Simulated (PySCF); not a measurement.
# Nuclear repulsion and electron count by hand

System: AlF₃, triplet, geometry from GFN2-xTB (such geometries of metal compounds can be far from the true shape) (a higher spin typed on purpose: for a closed-shell molecule this is an excited state). Level: B3LYP5/6-311G** (PySCF). Sums are taken with unrounded values, so a last digit can differ.

Coordinates (Å):

```
atom         x         y         z
----  --------  --------  --------
Al1   -0.36634   0.17259  -0.15490
F2    -1.16378  -1.34411   0.29091
F3     0.58193   1.61824  -0.53693
F4     1.11100  -0.52343   0.46977
```

### Question
Work out the nuclear repulsion energy and the numbers of alpha and beta electrons.

### Answer
In atomic units each pair adds Z_i Z_j / r_ij, with r in bohr (1 bohr = 0.529177 Å).
| pair | r (Å) | r (bohr) | Z_i Z_j | term (Eh) |
|---|---|---|---|---|
| Al1-F2 | 1.7706 | 3.3460 | 117 | 34.9675 |
| Al1-F3 | 1.7706 | 3.3460 | 117 | 34.9675 |
| Al1-F4 | 1.7485 | 3.3042 | 117 | 35.4100 |
| F2-F3 | 3.5367 | 6.6834 | 81 | 12.1195 |
| F2-F4 | 2.4249 | 4.5824 | 81 | 17.6764 |
| F3-F4 | 2.4249 | 4.5824 | 81 | 17.6763 |
The sum is 152.8172 Eh; PySCF gives 152.8172 Eh. The atomic numbers add up to 40, so at charge +0 there are 40 electrons; multiplicity 3 means 2 unpaired, so 21 alpha and 19 beta.
